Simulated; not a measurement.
Program: an electronic-structure code. Geometries: PBE0-D4/def2-TZVP. ΔE: electronic, gas phase. CCSD(T)/CBS is the MP2 limit (def2-TZVPP, def2-QZVPP) plus CCSD(T) − MP2 in def2-TZVPP, frozen cores. This one scheme is used for every species. DFT in def2-TZVPP. B3LYP here is the variant with VWN-RPA as its local correlation; programs differ in this. Each species was taken in one conformer, which may not be the lowest.

`C=C(F)[SiH2][AlH2]` + HCl → `C=C(F)Cl` + `[AlH2][SiH3]`  (substitution at a C–Si bond)

```
             level  ΔE (eV)
         r2SCAN-D4     0.48
          B3LYP-D4     0.53
            r2SCAN     0.47
SCS-MP2/def2-TZVPP     0.54
```

(1) What does CCSD(T)/CBS give? (An estimate is asked.)

Largest T1 diagnostic among the species: 0.013.

Answers

(1) Computed: +0.60 eV. The listed levels differ from it by -0.12, -0.07, -0.13, -0.06 eV.

The D4 term adds +0.06 eV with B3LYP and +0.04 eV with PBE0; it sums over pairs of atoms, weighted by their polarisabilities, and B3LYP, whose exchange is more repulsive, gets the larger term. From PBE to PBE0 (25 % exact exchange), in def2-TZVPP and without D4, ΔE moves by +0.03 eV.

CCSD(T)/CBS has its own doubt, a few kJ/mol and more with outer-core shells, so smaller differences from it don't rank the levels.

Wall times of runs on species here (2 to 7 atoms): CCSD(T)/def2-QZVPP single point (2 runs), 0.95 to 3.9 s each on 2 threads, plus one NVIDIA H100 GPU for one of the runs; PBE0-D4/def2-TZVP vibrational analysis (3 runs), 1.5 to 73 s each on 2 threads. The processor wasn't recorded. Some GPUs were shared, so the times are rough. The program was a development build.
